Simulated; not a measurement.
Two structures of C₃H₇AlCl₂, closed shell, reached by relaxing down either side of one saddle point (PBE0-D4/def2-TZVP). Energies are electronic, without zero-point energy. Basis: def2-TZVPP and def2-QZVPP; cores frozen in the correlated methods. Extrapolation: Hartree–Fock as exp(−7.88 √X), correlation as X^−2.97. First:

```csv
atom,x (Å),y (Å),z (Å)
Al1,-0.4951,-0.9374,0.0412
C2,0.7969,-1.0007,1.4864
Cl3,-0.1401,-2.1318,-1.6741
Cl4,-2.5436,-0.6266,0.4936
C5,-0.3223,1.0829,-1.5511
C6,0.0643,1.4985,-0.3415
H7,1.8233,-0.9154,1.1205
H8,0.6264,-0.2222,2.2340
H9,0.7132,-1.9664,1.9957
H10,-1.3720,1.0271,-1.8205
H11,0.3958,0.8019,-2.3120
H12,1.1129,1.5833,-0.0791
H13,-0.6596,1.8066,0.4068
```

Second:

```csv
atom,x (Å),y (Å),z (Å)
Al1,-1.1831,-1.2283,-0.9247
C2,0.9906,0.0796,1.2209
Cl3,-0.9834,-2.7937,-2.2980
Cl4,-2.6418,-1.4659,0.5596
C5,-0.1227,0.3947,-1.0321
C6,0.1955,1.0159,0.3278
H7,1.9270,-0.2221,0.7430
H8,1.2383,0.5438,2.1779
H9,0.4233,-0.8321,1.4477
H10,-0.6681,1.1049,-1.6666
H11,0.7996,0.1605,-1.5766
H12,0.7582,1.9454,0.1867
H13,-0.7333,1.2972,0.8343
```

(1) Which bonds change from the first to the second?

(2) Give the saddle point's structure and its height above each. (Judge from chemistry; the value comes from the calculation.)

T1 diagnostic: at most 0.013.

Answers

(1) CH₃AlCl₂ ([CH3][Al]([Cl])[Cl]) + C₂H₄ (C=C) → C₃H₇AlCl₂ ([CH3][CH2][CH2][Al]([Cl])[Cl]); bonds formed: Al1–C5, C2–C6; bonds broken: Al1–C2.

(2) The calculation gives: 1.283 eV above the first and 1.777 eV above the second (CCSD(T) at an estimated basis limit (MP2 extrapolated from triple and quadruple zeta, plus CCSD(T) − MP2 in triple zeta)).
Al1  (-0.627, -0.889, -0.396)
C2  (0.667, -0.527, 1.204)
Cl3  (0.316, -2.459, -1.438)
Cl4  (-2.550, -1.181, 0.423)
C5  (-0.441, 0.904, -1.290)
C6  (0.284, 1.134, -0.086)
H7  (1.702, -0.757, 0.956)
H8  (0.603, 0.144, 2.055)
H9  (0.189, -1.466, 1.545)
H10  (-1.422, 1.358, -1.370)
H11  (0.128, 0.814, -2.209)
H12  (1.359, 1.251, -0.109)
H13  (-0.207, 1.674, 0.714)
(Å)

Labels in which every atom is bracketed show which atoms are joined, not bond orders.

For scale, one of the runs: CCSD(T)/def2-TZVPP, 317 basis functions, launched by `dft run in.yaml --threads 8 --pin off --events-out ev --progress --plain --max-ram 19148MiB`. Hardware: 8 CPU threads of an Intel Xeon, shared host. Wall time 7.1 min; peak host memory 11 GiB.
